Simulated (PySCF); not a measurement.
**Identify the compound**

An unknown has the formula C2H7F3OSi2. Its calculated NMR data are:

¹H NMR (400 MHz, computed): δ 5.43 (q, 2H), 4.06 (m, 2H), 3.46 (t, 3H).

¹³C{¹H} NMR (computed): δ 134.2 (C), 69.4 (CH2).

All values are calculated (PySCF): shielding tensors at PBE0/pcSseg-1 (GIAO), coordinates at the GFN2-xTB level. In vacuum, non-relativistic, one computed conformer, one averaged value for each set of equivalent atoms.

Referencing at the same level of theory: ¹H (σref 31.72), ¹³C (σref 186.93) vs TMS.

Question: Which candidate is it?
A. FC(F)(F)CO[SiH2][SiH3]
B. FC(F)(F)[SiH2]OC[SiH3]
C. CO[SiH2][SiH2]C(F)(F)F
D. F[Si](F)(F)OCC[SiH3]
E. CO[Si@@H]([SiH3])C(F)(F)F

Answer: A. 

The formula gives 0 degrees of unsaturation. 2 carbon signals for 2 carbons: no two carbons are equivalent. Carbon types of the structure: 1 × C, 1 × CH2, leaving 5 H on heteroatoms. δC 134.2: CF3 carbon; 3 electronegative neighbours deshield it. δC 69.4: sp3 CH2 bonded to O; deshielded by the electronegative neighbour. δH 5.43: hydrogen on a silicon bonded to O, Si. δH 4.06: hydrogen on an sp3 CH2 bonded to O; its carbon carries O, hence the downfield position. δH 3.46: hydrogen on a silicon bonded to Si.

The others: F[Si](F)(F)OCC[SiH3] has carbons computed at 67.0, 15.6, with a different DEPT pattern; CO[Si@@H]([SiH3])C(F)(F)F has carbons computed at 140.2, 56.4, with a different DEPT pattern; FC(F)(F)[SiH2]OC[SiH3] has carbons computed at 136.9, 54.7; CO[SiH2][SiH2]C(F)(F)F has carbons computed at 141.8, 56.2, with a different DEPT pattern.

Splittings by ¹⁹F in the carbon and heteronuclear signals aren't shown, as no couplings were computed. Shifts are as computed. Against solution values, carbons near 30 ppm lie about +3 ppm off and those near 130 ppm about +5 ppm. Of 1211 compounds with measured shifts, 218 miss one by over three times the rms of a fit or turn the order of signals round; such compounds aren't used in these exercises. Multiplicities follow the n + 1 count of equivalent neighbours, as no J values were calculated; m marks all less simple cases, F and P coupling included.

Time and hardware: 5 timed runs behind this (PBE0/pcSseg-1 NMR shielding; inputs of 15 atoms) took 18 to 48 s of wall time each (median 34 s), on one thread of various AMD EPYC, Arm Neoverse and Intel Xeon processors. The hosts were shared with other jobs.
